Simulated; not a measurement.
Polarisability of the bohrium ion Bh3+, [Rn] 5f14 6d4, at imaginary frequency. Calculated with a radial shooting solver on a logarithmic mesh with Libxc functionals: scalar-relativistic Kohn-Sham, LB94 model potential, spin-polarised, spherical densities, finite nucleus; open shells are filled with parallel spins first (spin-orbit coupling, left out, can overturn this in heavy ions); Fermi nuclear charge, rms radius 5.97 fm (estimated from 0.836 A^(1/3) + 0.57 fm). Response by self-consistent Sternheimer equations with the Hartree and adiabatic LDA kernel, the relativistic mass of each level held fixed and spin-orbit coupling left out.

| w (hartree) | alpha1(iw) (bohr^3) |
|---|---|
| 0.00266 | 10.16 |
| 0.0143 | 10.15 |
| 0.0360 | 10.13 |
| 0.0697 | 10.04 |
| 0.118 | 9.820 |
| 0.186 | 9.387 |
| 0.280 | 8.657 |
| 0.413 | 7.617 |
| 0.605 | 6.343 |
| 0.892 | 4.951 |
| 1.35 | 3.557 |
| 2.12 | 2.281 |
| 3.59 | 1.245 |
| 6.94 | 0.5176 |
| 17.5 | 0.1219 |

Static values: alpha1 = 10.16 bohr^3 (1.505 angstrom^3; uncoupled 16.04). C6 = 71.48, triple-dipole C9 = 477.8 atomic units. One-pole (London) frequency 4 C6 / (3 alpha1^2) = 0.923 hartree, against 1.418 for minus the highest occupied eigenvalue.

The run behind this took 1.7 s of wall time on one thread (processor not recorded).
